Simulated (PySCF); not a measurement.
Job file and geometry (Å, from GFN2-xTB) of an NMR shielding run on `CC[P@@]1(=S)C=C1C`, C₅H₉PS, GIAO PBE0/pcSseg-1 NMR shielding, non-relativistic, gas phase (PySCF 2.14.0, density-fitted response routines); density fitting, a coarse starting grid and PySCF grid level 2 are the driver's defaults:

```
$ OMP_NUM_THREADS=1 python probes_run.py task.json out

{"job": {"kind": "nmr", "xc": "PBE0", "basis": "pcSseg-1"}, "charge": 0, "multiplicity": 1}
C     -2.335153     0.448111    -0.132327
C     -1.428860    -0.773440    -0.111968
P     -0.092414    -0.520895     1.143743
S     -0.622371    -0.108970     2.965360
C      1.435358    -1.343495     0.635250
C      1.465404    -0.036157     0.347714
C      2.363138     1.019008    -0.143313
H     -2.713605     0.645993     0.869745
H     -1.785011     1.326210    -0.467502
H     -3.180936     0.287388    -0.797502
H     -0.961631    -0.958997    -1.080070
H     -1.988830    -1.662562     0.192981
H      2.078677    -2.200026     0.627349
H      3.346979     0.608450    -0.367485
H      1.951170     1.481696    -1.040066
H      2.460489     1.796633     0.614164
```

Problem. What does the program print?

Solution. 
```
coarse grid: 14264 points
cycle   1  E = -934.7807592602  dE =  9.637e-01  |g| = 4.593e-01  |ddm| = 3.812e+00
cycle   2  E = -934.7441761885  dE =  3.658e-02  |g| = 5.882e-01  |ddm| = 1.638e+00
cycle   3  E = -934.8378694621  dE = -9.369e-02  |g| = 1.245e-01  |ddm| = 1.167e+00
cycle   4  E = -934.8422041036  dE = -4.335e-03  |g| = 2.955e-02  |ddm| = 2.538e-01
cycle   5  E = -934.8424453612  dE = -2.413e-04  |g| = 9.399e-03  |ddm| = 5.616e-02
cycle   6  E = -934.8424706446  dE = -2.528e-05  |g| = 3.045e-03  |ddm| = 1.666e-02
cycle   7  E = -934.8424724662  dE = -1.822e-06  |g| = 1.210e-03  |ddm| = 4.216e-03
final grid: 128064 points
cycle   8  E = -934.8875438572  dE = -2.694e-05  |g| = 9.397e-03  |ddm| = 2.883e-02
cycle   9  E = -934.8875237166  dE =  2.014e-05  |g| = 1.243e-02  |ddm| = 2.541e-02
cycle  10  E = -934.8875666084  dE = -4.289e-05  |g| = 1.501e-03  |ddm| = 1.818e-02
cycle  11  E = -934.8875673103  dE = -7.019e-07  |g| = 1.920e-04  |ddm| = 2.861e-03
cycle  12  E = -934.8875673177  dE = -7.346e-09  |g| = 8.002e-05  |ddm| = 3.309e-04
cycle  13  E = -934.8875673191  dE = -1.392e-09  |g| = 3.466e-05  |ddm| = 1.194e-04
cycle  14  E = -934.8875673193  dE = -2.713e-10  |g| = 1.225e-05  |ddm| = 4.047e-05
converged SCF energy = -934.8875673193

GIAO shielding tensors (ppm)
atom      isotropic    diamagn.    paramagn.     s11        s22        s33       span
  0 C      175.032     247.357     -72.326    166.823    172.875    185.397     18.574
  1 C      145.165     254.427    -109.261    112.594    142.942    179.960     67.366
  2 P      405.883     963.257    -557.374    192.214    237.330    788.105    595.891
  3 S      758.904    1057.279    -298.375    565.133    715.235    996.344    431.211
  4 C       31.301     263.270    -231.969    -91.459     17.143    168.218    259.677
  5 C        8.982     265.700    -256.718   -112.483    -25.323    164.752    277.235
  6 C      169.516     247.483     -77.967    154.526    168.484    185.538     31.012
  7 H       29.603      29.150       0.452     24.508     30.295     34.005      9.497
  8 H       30.672      31.024      -0.352     25.868     29.582     36.565     10.697
  9 H       30.374      27.948       2.426     25.523     27.297     38.302     12.779
 10 H       30.496      32.993      -2.497     26.067     29.345     36.076     10.009
 11 H       29.189      30.043      -0.854     25.187     28.496     33.884      8.697
 12 H       22.917      34.096     -11.179     19.884     23.989     24.877      4.993
 13 H       29.202      27.269       1.933     24.715     27.561     35.330     10.615
 14 H       29.388      30.455      -1.068     24.870     28.275     35.018     10.148
 15 H       29.043      28.365       0.678     24.926     27.852     34.352      9.426
```

Problem. Turn these shieldings into chemical shifts. Scale: $^{13}$C (186.93 ppm) and $^{1}$H (31.72 ppm) against TMS; H3PO4 for $^{31}$P (318.38 ppm); $^{33}$S (503.73 ppm) against CS2 (reference shieldings calculated alike).

Solution. Averaging equivalent atoms: C 5: 177.9; C 4: 155.6; C 1: 41.8; C 6: 17.4; C 0: 11.9; P 2: -87.5; S 3: -255; H 12: 8.80; H 11: 2.53; H 13/14/15: 2.51; H 7/8/9: 1.50; H 10: 1.22 ppm. Experimental scales use liquid or dissolved standards, which lie at an offset from isolated H3PO4.

Size and cost of the density-fitted run: 178 basis functions, 20 s wall time on 1 thread of an Arm Neoverse V2, shared host; peak memory 0.82 GiB.
